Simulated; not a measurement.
Gas-phase electronic energies from the program, PBE0-D4/def2-TZVP geometries. CCSD(T)/CBS adds triple-zeta CCSD(T) − MP2 to the extrapolated MP2 energy (def2 sets, frozen cores). Functionals use def2-TZVPP. B3LYP here is the variant with VWN-RPA as its local correlation; programs differ in this. For Ge outer-core shells are correlated without core-valence functions, which leaves a few kJ/mol of doubt a bond. Scalar relativity is left out up to krypton.

`[SiH3][GeH]1[CH2][NH]1` → `[GeH3][SiH]1CN1`  (isomerisation)

| level | ΔE (kJ/mol) | difference from CCSD(T)/CBS |
| --- | --- | --- |
| PBE-D4 | -36.1 | -5.7 |
| r2SCAN-D4 | -38.9 | -8.5 |
| PBE0-D4 | -41.2 | -10.8 |
| B3LYP-D4 | -39.1 | -8.7 |
| ωB97X-V | -43.3 | -12.9 |
| ωB97M-V | -43.9 | -13.5 |
| B2PLYP | -36.0 | -5.6 |
| PBE | -36.3 | -5.9 |
| r2SCAN | -39.0 | -8.6 |
| PBE0 | -41.3 | -10.9 |
| B3LYP | -39.4 | -9.0 |
| HF/def2-TZVPP | -50.0 | -19.6 |
| MP2/def2-TZVPP | -29.6 | 0.8 |
| SCS-MP2/def2-TZVPP | -30.5 | -0.1 |
| CCSD/def2-TZVPP | -36.4 | -6.0 |
| CCSD(T)/def2-TZVPP | -32.4 | -2.0 |
| HF/def2-QZVPP | -51.4 | -21.0 |
| MP2/def2-QZVPP | -29.0 | 1.4 |
| SCS-MP2/def2-QZVPP | -30.5 | -0.1 |
| HF/CBS(def2) | -51.6 | -21.2 |
| MP2/CBS(def2) | -27.7 | 2.7 |
| CCSD/CBS(def2) | -34.5 | -4.1 |
| CCSD(T)/CBS | -30.4 | 0 |

Largest T1 diagnostic among the species: 0.013.

From PBE to PBE0 (25 % exact exchange), in def2-TZVPP and without D4, ΔE moves by −5.1 kJ/mol. In def2-TZVPP, CCSD(T) changes the Hartree–Fock value by +17.6 kJ/mol (the triples alone add +4.1 kJ/mol) and MP2 changes it by +20.4 kJ/mol.

CCSD(T)/CBS has its own doubt, a few kJ/mol and more with outer-core shells, so smaller differences from it don't rank the levels.

Wall-clock times of runs on species here (11 atoms): PBE-D4/def2-TZVPP single point (2 runs), 2.8 to 2.9 s each; B3LYP-D4/def2-TZVPP single point (2 runs), 5.5 to 6 s each; r2SCAN-D4/def2-TZVPP single point (2 runs), 5.5 to 6.5 s each; wB97M-V/def2-TZVPP single point (2 runs), 13 to 15 s each; MP2/def2-QZVPP single point (2 runs), 25 to 28 s each; CCSD(T)/def2-TZVPP single point (2 runs), 3 to 3.4 min each. They ran on 4 threads of Arm Neoverse V1. The hosts were shared with other jobs. The program was a development build.
